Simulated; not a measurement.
`O[CH2][GeH2][OH]` + `N[AsH2]` → `OCN[AsH2]` + `[OH][GeH3]`  (substitution at a C–Ge bond)

Isolated molecules relaxed with PBE0-D4/def2-TZVP; ΔE leaves out vibrations. CCSD(T)/CBS adds triple-zeta CCSD(T) − MP2 to the extrapolated MP2 energy (def2 sets, frozen cores). Functionals use def2-TZVPP. For As, Ge outer-core shells are correlated without core-valence functions, which leaves a few kJ/mol of doubt a bond. Scalar relativity is left out up to krypton. One conformer a species, not always the lowest.

`O[CH2][GeH2][OH]`:

Z-matrix (Å, degrees):
```
C
Ge 1 1.965
O 1 1.416 2 107.3
H 1 1.098 2 108.9 3 -121.7
H 1 1.097 2 108.3 3 121.5
O 2 1.789 1 107.8 3 -179.5
H 2 1.542 1 110.8 3 60.9
H 2 1.534 1 111.3 3 -64.2
H 3 0.960 1 109.0 2 177.5
H 6 0.959 2 112.5 1 -91.6
```

`N[AsH2]`:

Z-matrix (Å, degrees):
```
N
As 1 1.854
H 1 1.010 2 114.8
H 1 1.011 2 110.5 3 123.6
H 2 1.536 1 101.2 3 -27.8
H 2 1.524 1 95.5 3 64.6
```

`OCN[AsH2]`:

Z-matrix (Å, degrees):
```
C
N 1 1.443
O 1 1.400 2 110.7
H 1 1.099 2 107.2 3 122.5
H 1 1.098 2 113.6 3 -118.3
As 2 1.851 1 119.0 3 -169.6
H 2 1.013 1 110.8 3 60.9
H 3 0.963 1 107.0 2 53.4
H 6 1.539 2 99.9 1 -34.0
H 6 1.525 2 94.9 1 58.0
```

`[OH][GeH3]`:

Z-matrix (Å, degrees):
```
Ge
O 1 1.783
H 1 1.531 2 104.3
H 1 1.541 2 109.9 3 119.6
H 1 1.541 2 109.9 3 -119.6
H 2 0.959 1 112.7 3 180.0
```

```csv
level,ΔE (kcal/mol)
PBE0-D4,2.2
ωB97M-V,2.8
SCS-MP2/def2-TZVPP,2.7
CCSD(T)/def2-TZVPP,2.7
```

**Question.** What does CCSD(T)/CBS give? (Best estimate.)

**Answer.** The program gave: +3.3 kcal/mol. The listed levels differ from it by -1.1, -0.5, -0.6, -0.6 kcal/mol.

Largest T1 diagnostic among the species: 0.011.

CCSD(T)/CBS has its own doubt, a few kJ/mol and more with outer-core shells, so smaller differences from it don't rank the levels.

Wall-clock times of runs on species here (6 to 10 atoms): PBE0-D4/def2-TZVPP single point (4 runs), 0.4 to 2.1 s each; B97M-V/def2-TZVPP single point (3 runs), 1.1 to 5.5 s each; wB97M-V/def2-TZVPP single point (4 runs), 1.3 to 7 s each; PBE0-D4/def2-TZVP relaxation (4 runs), 2.2 to 26 s each; PBE0-D4/def2-TZVP vibrational analysis (3 runs), 11 to 94 s each; CCSD(T)/def2-TZVPP single point (4 runs), 2.5 s to 1.7 min each. They ran on 2 to 4 threads of various AMD EPYC and Intel Xeon processors. The hosts were shared, and the program was a development build.
